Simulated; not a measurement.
Hs, configuration [Rn] 5f14 6d6 7s2 (the NIST ground configuration).

Method: non-relativistic Kohn-Sham, LB94 model potential, spin-polarised, spherical densities, point nucleus; open shells are filled with parallel spins first (spin-orbit coupling, left out, can overturn this in heavy ions); relativity is left out, which matters for an element this heavy; computed with a radial shooting solver on a logarithmic mesh with Libxc functionals.

Energy parts (hartree):
part                   energy
kinetic            37614.2357
electron-nucleus  -89164.1732
Hartree            14558.0297
(The LB94 potential has no energy functional, so no total or exchange-correlation energy is given.)

Orbitals (lengths in bohr, moments of r in powers of bohr; <r^-3> diverges for s and p1/2; r(max) is where P^2 peaks):
orbital  occ.  eigenvalue (hartree)  <r^-3>      <r>    r(max)
1s down     1             -5160.626       -  0.01398  0.009291
1s up       1             -5160.626       -  0.01398  0.009291
2s up       1             -925.5581       -  0.05814   0.05003
2s down     1             -925.5553       -  0.05814   0.05003
2p up       3             -900.6334   46580  0.04892   0.03863
2p down     3             -900.6319   46580  0.04892   0.03863
3s up       1             -246.5057       -   0.1430    0.1339
3s down     1             -246.5047       -   0.1430    0.1339
3p up       3             -233.7698   10910   0.1350    0.1250
3p down     3             -233.7683   10910   0.1350    0.1250
3d up       5             -209.8635    2022   0.1162   0.09671
3d down     5             -209.8603    2022   0.1162   0.09671
4s up       1             -68.23964       -   0.2968    0.2863
4s down     1             -68.23778       -   0.2968    0.2863
4p up       3             -61.99658    3033   0.2939    0.2818
4p down     3             -61.99439    3032   0.2939    0.2819
4d up       5             -50.24704   528.3   0.2853    0.2678
4d down     5             -50.24434   528.3   0.2854    0.2678
4f up       7             -33.71229   148.3   0.2641    0.2200
4f down     7             -33.70986   148.3   0.2641    0.2200
5s up       1             -16.00748       -   0.5873    0.5646
5s down     1             -16.00000       -   0.5875    0.5647
5p up       3             -13.34362   825.4   0.6031    0.5747
5p down     3             -13.33714   824.8   0.6033    0.5748
5d up       5              -8.52841   126.9   0.6421    0.5971
5d down     5              -8.52474   126.7   0.6426    0.5972
6s down     1              -2.56492       -    1.258     1.159
6s up       1              -2.55655       -    1.265     1.161
5f down     7              -2.49204   25.21   0.7601    0.6510
5f up       7              -2.48926   25.29   0.7592    0.6504
6p down     3              -1.72687   150.4    1.380     1.243
6p up       3              -1.72651   147.1    1.392     1.247
6d up       5              -0.49987   12.54    1.911     1.554
6d down     1              -0.47252   13.44    1.868     1.531
7s up       1              -0.32914       -    3.382     2.909
7s down     1              -0.27983       -    3.519     2.942

The highest occupied level is 7s down at -7.615 eV. The electron density at the nucleus is 9.144e+05 e/bohr^3. For comparison, the ionisation energy in NIST's Atomic Spectra Database is 7.6 eV (semi-empirical). In exact Kohn-Sham theory the highest level is minus the ionisation energy, but local and semilocal functionals leave it too shallow, through self-interaction and a potential that decays too fast; potentials with the right tail come closer. Summed over all electrons, <r^2> = 89.18 bohr^2, which gives a Langevin (diamagnetic) susceptibility term of -70.6 x 10^-6 cm^3/mol. Spin moment in Bohr magnetons: 4. The density falls to 0.001 e/bohr^3 at r = 4.84 bohr.

Time and hardware: the calculation behind this took 2.6 s on one thread (processor not recorded).
